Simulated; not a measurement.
The numbers below are computed, except where a source is named.
All-electron atom: Cn in [Rn] 5f14 6d10 7s2 (a chosen configuration; the ground configuration is not known). Level of theory: non-relativistic Kohn-Sham, LDA (Slater exchange, Perdew-Wang correlation), spin-polarised, spherical densities, point nucleus; relativity is left out, which matters for an element this heavy (a radial shooting solver on a logarithmic mesh with Libxc functionals).

Radial electron density D(r) = 4 pi r^2 rho(r):

r (bohr)  D(r) (e/bohr)
0.002233          38.77
0.003076          60.94
0.004236          89.35
0.005833          119.3
0.008033          141.3
0.01106           146.2
0.01523           138.8
0.02115           145.7
0.02912           184.2
0.04011           215.8
0.05523           200.2
0.07606           197.5
0.1047            220.1
0.1442            176.8
0.1986            169.8
0.2758            147.2
0.3798            72.61
0.523             78.80
0.7202            49.41
0.9918            24.77
1.366             16.68
1.881             7.332
2.59              2.515
3.596            0.8457
4.952            0.2284
6.819           0.03194
9.391          0.001646

D(r) has 5 maxima, at r = 0.0102, 0.0417, 0.102, 0.224, 0.523 bohr, and minima at 0.0168, 0.0664, 0.172, 0.408 bohr, inside which lie 1.87, 11.39, 31.93, 61.96 electrons.

Run time: the run behind this took 0.51 s (wall time) on one thread (processor not recorded).
